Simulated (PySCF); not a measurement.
Mean harmonic wavenumber (cm⁻¹) of eight silicon and germanium compounds: PBE-D3(BJ) beside B3LYP-D3(BJ), computed with PySCF for isolated molecules in the bases named; differences from unrounded values. The eight are the first of their class met in an unordered collection, after screening for sound electronic states; none was chosen by its value. Each level has its own optimised geometry.

| molecule | basis | B3LYP-D3(BJ) | PBE-D3(BJ) | difference |
|---|---|---|---|---|
| C2H5ClOSi2, SMILES [Si@@H]1(C(Cl)=C[SiH2]1)O | def2-SVP | 1028 | 997 | -31 |
| CH11N3Si2, SMILES C[Si@H](N)[SiH](N)N | def2-SVP | 1295 | ___ | ___ |
| Si(H)(Cl)(Br)(NH2) (BrClH3NSi), SMILES Br[SiH](N)Cl | def2-SVP | 1103 | 1076 | -27 |
| C3H8OSi, SMILES OC1([SiH3])CC1 | def2-SVP | 1332 | 1294 | -38 |
| CH9NSi4, SMILES [SiH3][SiH2][Si@H]1C=N[SiH2]1 | def2-SVP | 997 | ___ | ___ |
| C2H4FNOSi, SMILES O=C=N[SiH2]CF | def2-SVP | 1116 | ___ | ___ |
| C2H5NOSi, SMILES N#CC[SiH2]O | def2-SVP | 1225 | 1189 | -36 |
| C3H10OSi2, SMILES O=C[Si](C)(C)[SiH3] | def2-SVP | 1218 | 1185 | -34 |

What belongs in the gaps? (Estimate from the structure and the level; the computed values follow.)


- C2H4FNOSi, SMILES O=C=N[SiH2]CF, PBE-D3(BJ): 1081
- C2H4FNOSi, SMILES O=C=N[SiH2]CF, difference: -36
- CH11N3Si2, SMILES C[Si@H](N)[SiH](N)N, PBE-D3(BJ): 1264
- CH11N3Si2, SMILES C[Si@H](N)[SiH](N)N, difference: -31
- CH9NSi4, SMILES [SiH3][SiH2][Si@H]1C=N[SiH2]1, PBE-D3(BJ): 962
- CH9NSi4, SMILES [SiH3][SiH2][Si@H]1C=N[SiH2]1, difference: -35

PBE-D3(BJ) lies below B3LYP-D3(BJ) in 8 and above it in 0 of the eight; the mean signed difference is -34 and the largest -38 cm⁻¹.
